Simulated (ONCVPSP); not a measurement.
curium (Cm) ONCV: all-electron and pseudo phase curves

- Element: curium (Cm)
- Generator: ONCVPSP 4.0.1
- Type: optimised norm-conserving Vanderbilt (ONCV)
- Functional: PBE
- Relativity: non-relativistic
- Frozen core: [Xe] 4f14 5d10
- Valence charge: 18
- Reference configuration: 5f7 6s2 6p6 6d1 7s2
- Partial waves: 6s+7s: rc 2.95 bohr, ncon 4, nbas 8, qcut 5.3 1/bohr, 2 projectors; 6p: rc 2.95 bohr, ncon 4, nbas 7, qcut 4 1/bohr, 3 projectors, debl 3.6 Ha; 6d: rc 3.15 bohr, ncon 4, nbas 9, qcut 6 1/bohr, 2 projectors, debl 3.1 Ha; 5f: rc 1.15 bohr, ncon 4, nbas 7, qcut 10 1/bohr, 1 projector
- Local potential: polynomial inside 0.95 bohr (lpopt 4, dvloc0 0 Ha)
- Core correction: none

The phase is arctan(r·R′/R) of the radial function R(r), unwrapped; energies in Ha, scanned from -3 to 5 Ha. A pole is an energy at which the radial function vanishes at the test radius. The pseudo phase is shifted by a multiple of π to meet the all-electron one at the reference energy, and phase errors are pseudo minus all-electron; the curves can meet again beyond the range given. Levels narrower than the energy grid can be missing from the lists of poles.

```json
{"channel": "s", "radius (bohr)": "3.00", "reference energy (Ha)": "-0.13", "poles, all-electron": "-1.40, 1.58", "poles, pseudo": "-1.40, 1.53, 3.46", "unbroken range about the reference energy with phases within 0.05 rad": "below 2.3", "phase error 1 Ha above the reference energy (rad)": "-0.002"}
{"channel": "p", "radius (bohr)": "3.00", "reference energy (Ha)": "-0.89", "poles, all-electron": "-0.78, 2.12", "poles, pseudo": "-0.78, 2.11", "unbroken range about the reference energy with phases within 0.05 rad": "the whole range", "phase error 1 Ha above the reference energy (rad)": "-0.016"}
{"channel": "d", "radius (bohr)": "3.20", "reference energy (Ha)": "-0.13", "poles, all-electron": "0.17, 2.66", "poles, pseudo": "0.17, 2.62, 2.70", "unbroken range about the reference energy with phases within 0.05 rad": "below 1.0", "phase error 1 Ha above the reference energy (rad)": "-0.016"}
{"channel": "f", "radius (bohr)": "1.16", "reference energy (Ha)": "-0.55", "poles, all-electron": "2.41", "poles, pseudo": "2.46", "unbroken range about the reference energy with phases within 0.05 rad": "the whole range", "phase error 1 Ha above the reference energy (rad)": "+0.001"}
```

Note: ghosts flagged at negative energy: s at -254.0 eV; GHOST(+) flagged for p at 68.0 eV, d at 72.7 eV. A true bound ghost makes a file unfit for plane-wave use.

Phases in the d channel:

```tsv
E (Ha)	all-electron	pseudo
-2.98	1.420	1.420
-2.54	1.405	1.405
-2.10	1.383	1.383
-1.66	1.351	1.351
-1.22	1.296	1.296
-0.78	1.162	1.161
-0.34	0.173	0.172
0.10	-1.515	-1.516
0.54	-1.799	-1.801
0.98	-2.546	-2.581
1.42	-4.297	-4.310
1.86	-4.566	-4.569
2.30	-4.661	-4.663
2.74	-4.722	-7.862
3.18	-4.782	-7.923
3.62	-4.872	-8.010
4.06	-5.172	-8.283
4.50	-7.244	-10.304
4.94	-7.664	-10.793
```

The ONCVPSP run behind this took 14 s of wall time on one thread (processor not recorded).
